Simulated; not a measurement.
Saddle point of C2H5BF2, closed shell (BHF₂ ([F][BH][F]) + C₂H₄ (C=C) → C₂H₅BF₂ ([CH3][CH2][B]([F])[F]); bonds formed: B1–C5, H2–C6; bonds broken: B1–H2), PBE0-D4/def2-TZVP structure:

```
10
angstrom
B -0.6558 0.2961 -0.6497
H -1.3826 -0.4878 0.0424
F -0.5507 -0.2164 -1.9131
F -1.1371 1.5681 -0.5076
C 0.9836 0.2507 0.0919
C 0.1257 -0.5821 0.7917
H 1.6483 -0.1650 -0.6521
H 1.1844 1.2470 0.4596
H 0.1211 -1.6524 0.6196
H -0.3369 -0.2583 1.7170
```

Energies are electronic, without zero-point energy. Barriers and step energies count from the start structure reached by relaxing down the imaginary mode; all methods use the PBE0-D4 structures, on which another method's saddle can fall below an end. Basis: def2-TZVPP, with def2-QZVPP for the basis limit; cores frozen in the correlated methods. B3LYP uses VWN-RPA correlation. Extrapolation: Hartree–Fock as exp(−7.88 √X), correlation as X^−2.97.

```json
{"method": "SPW92", "barrier (eV)": "0.398", "step energy (eV)": "-1.887"}
{"method": "PBE-D4", "barrier (eV)": "0.826", "step energy (eV)": "-1.549"}
{"method": "BLYP-D4", "barrier (eV)": "1.212", "step energy (eV)": "-1.276"}
{"method": "r2SCAN-D4", "barrier (eV)": "0.909", "step energy (eV)": "-1.582"}
{"method": "B97M-V", "barrier (eV)": "?", "step energy (eV)": "-1.577"}
{"method": "PBE0-D4", "barrier (eV)": "0.880", "step energy (eV)": "-1.664"}
{"method": "B3LYP-D4", "barrier (eV)": "1.213", "step energy (eV)": "-1.400"}
{"method": "r2SCAN0-D4", "barrier (eV)": "0.945", "step energy (eV)": "-1.665"}
{"method": "BHLYP-D4", "barrier (eV)": "1.303", "step energy (eV)": "-1.500"}
{"method": "CAM-B3LYP-D4", "barrier (eV)": "1.180", "step energy (eV)": "-1.512"}
{"method": "wB97X-V", "barrier (eV)": "?", "step energy (eV)": "-1.599"}
{"method": "wB97M-V", "barrier (eV)": "1.087", "step energy (eV)": "-1.524"}
{"method": "B2PLYP", "barrier (eV)": "1.242", "step energy (eV)": "-1.429"}
{"method": "PBE-QIDH", "barrier (eV)": "0.988", "step energy (eV)": "-1.695"}
{"method": "RPA on PBE", "barrier (eV)": "1.222", "step energy (eV)": "-1.382"}
{"method": "HF", "barrier (eV)": "?", "step energy (eV)": "-1.325"}
{"method": "MP2", "barrier (eV)": "1.175", "step energy (eV)": "-1.531"}
{"method": "CCSD", "barrier (eV)": "1.314", "step energy (eV)": "-1.468"}
{"method": "CCSD(T)", "barrier (eV)": "1.241", "step energy (eV)": "-1.448"}
```

(1) Fill in the withheld barriers. (Judge from chemistry; the value comes from the calculation.)

No T1 diagnostic of these runs exceeds 0.013.

## Answers

(1) Computed: wB97X-V 1.063; HF 1.795; B97M-V 1.025 eV. Each is the energy of the saddle less that of the start structure, by the same method.

For comparison, the barrier by CCSD(T) at an estimated basis limit (MP2 extrapolated from triple and quadruple zeta, plus CCSD(T) − MP2 in triple zeta) is 1.238 eV.

Labels in which every atom is bracketed show which atoms are joined, not bond orders.

For scale, one of the runs: CCSD(T)/def2-TZVPP, 225 basis functions (an equivalent command: `dft run in.yaml --threads 4`). Time: 96 s of wall clock on 4 CPU threads; the host was shared. Peak host memory: 4 GiB.
